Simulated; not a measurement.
Program: an electronic-structure code. Geometries: PBE0-D4/def2-TZVP. ΔE: electronic, gas phase. CCSD(T)/CBS is the MP2 limit (def2-TZVPP, def2-QZVPP) plus CCSD(T) − MP2 in def2-TZVPP, frozen cores. This one scheme is used for every species, atoms too. Functionals use def2-TZVPP. No spin–orbit coupling; open shells (•) take unrestricted orbitals. Spin–orbit coupling would lower the free atoms: a little for C, S, Si. One conformer a species, not always the lowest.

`C=C([SiH3])S` → 2 C• + 6 H• + S• + Si•  (atomization)

`C=C([SiH3])S`:

Z-matrix (Å, degrees):
```
Si
C 1 1.875
H 1 1.486 2 110.3
H 1 1.486 2 110.3 3 -119.6
H 1 1.484 2 107.7 3 120.2
S 2 1.752 1 115.0 3 59.6
C 2 1.334 1 120.2 3 -120.5
H 6 1.346 2 97.9 1 179.9
H 7 1.084 2 120.6 1 0.0
H 7 1.087 2 122.6 1 -180.0
```

CCSD(T)/CBS gives +3489.3 kJ/mol.

(1) Another level gave +3409.3 kJ/mol. Which?
A. PBE/def2-TZVPP
B. r2SCANh/def2-TZVPP
C. PBE-QIDH/def2-TZVPP
D. BHLYP-D4/def2-TZVPP

Largest T1 diagnostic among the species: 0.012.

Answers

(1) D. BHLYP-D4 3409.3, PBE 3516.9, PBE-QIDH 3465.1, r2SCANh 3475.5 kJ/mol.

The D4 term adds +37.3 kJ/mol with B3LYP and +19.4 kJ/mol with PBE0; it sums over pairs of atoms, weighted by their polarisabilities, and B3LYP, whose exchange is more repulsive, gets the larger term. From r2SCAN to r2SCAN0 (25 % exact exchange), in def2-TZVPP and without D4, ΔE moves by −44.8 kJ/mol: exact exchange takes away binding that semilocal exchange gives to molecules. In def2-TZVPP, CCSD(T) changes the Hartree–Fock value by +828.5 kJ/mol (the triples alone add +52.5 kJ/mol) and MP2 changes it by +855.9 kJ/mol; breaking electron pairs costs correlation energy, which Hartree–Fock lacks.

B3LYP here is the variant with VWN-RPA as its local correlation; programs differ in this.

For atomizations the MP2-based limit and the directly extrapolated one differ by several kJ/mol either way, and by 10 to 25 for some Ge, Se and Sn compounds, so smaller differences from it don't rank the levels.

Wall times of runs on species here (10 atoms): PBE0-D4/def2-TZVPP single point, 4.2 s; BHLYP-D4/def2-TZVPP single point, 4.5 s; PBE0-D4/def2-TZVP relaxation, 29 s; MP2/def2-QZVPP single point, 37 s; CCSD(T)/def2-TZVPP single point, 1.9 min; PBE0-D4/def2-TZVP vibrational analysis, 2.9 min. They ran on 2 threads of Arm Neoverse V2. The hosts were shared, so the times are rough. The program was a development build.
